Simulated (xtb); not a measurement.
C4H11O2 (SMILES COCC[OH+]C), charge +1, singlet, at a GFN2-xTB geometry.

xtb was given this input:
```
$ xtb mol.xyz --gfn 1 --chrg 1 --alpb dmf --json

# file mol.xyz
17

C     -2.15155968    -1.05435310    -0.18700047
O     -1.03706568    -0.60282853     0.56491278
C     -0.74096859     0.75977972     0.44396047
C      0.32326333     1.03534935    -0.63017207
O      1.64623900     0.69231972    -0.08650531
C      1.87356508    -0.73366169     0.08883428
H     -3.06051875    -0.52494889     0.10758144
H     -2.25908821    -2.11062448     0.04540578
H     -1.99283928    -0.93152040    -1.26253072
H     -0.35610810     1.09864137     1.41167953
H     -1.63596451     1.34445172     0.20391310
H      0.35300515     2.09951916    -0.86576621
H      0.13060297     0.44812033    -1.53217384
H      2.34477065     1.05032971    -0.67154185
H      2.80548219    -0.85117473     0.63889335
H      1.04210989    -1.13125798     0.67311258
H      1.92936068    -1.25015116    -0.86956641
```

Problem. What does this run give for the HOMO-LUMO gap, partial charges in atom order, total energy?

Solution. 
```
Quantity                                                                                                                                                                                   Value
-----------------------------  -----------------------------------------------------------------------------------------------------------------------------------------------------------------
HOMO-LUMO gap                                                                                                                                                                            7.48 eV
partial charges in atom order  C1 0.15, O2 -0.47, C3 0.18, C4 0.15, O5 -0.34, C6 0.13, H7 0.04, H8 0.06, H9 0.03, H10 0.07, H11 0.06, H12 0.09, H13 0.09, H14 0.47, H15 0.10, H16 0.10, H17 0.08
total energy                                                                                                                                                                         -23.3819 Eh
```
